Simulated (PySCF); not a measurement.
CrFO$_{2}$ (SMILES [O]=[Cr](=[O])[F]), doublet, geometry from GFN2-xTB (such geometries of metal compounds can be far from the true shape) (the multiplicity is a formal guess).

The PySCF input:
```python
from pyscf import gto, scf, dft

mol = gto.Mole()
mol.atom = '''
    Cr    0.02076939   -0.01910847    0.01855706
    O     1.47023574   -0.30501994   -0.40978795
    O    -0.42309097   -0.65838513    1.34539195
    F    -0.98618039    0.90731598   -0.88113348
'''
mol.basis = '6-31g**'
mol.spin = 1
mol.verbose = 4
mol.build()

mf = dft.UKS(mol)
mf.xc = 'pbe'
mf = mf.density_fit(auxbasis='def2-universal-jkfit')
mf.kernel()
```

Task: Give the HOMO energy at the level DF-PBE/6-31G** run with PySCF.

Result: -6.26 eV

Task: What is the computed nuclear repulsion energy (DF-PBE/6-31G**)?

Result: 242.3134 Eh

Task: Predict the <S^2> from DF-PBE/6-31G**.

Result: 0.759

Task: Give the total energy at the level DF-PBE/6-31G**.

Result: -1294.2811 Eh

Task: Predict the dipole moment from DF-PBE/6-31G**.

Result: 1.06 D

These values belong to the state on which the SCF converged, which isn't shown to be the lowest.
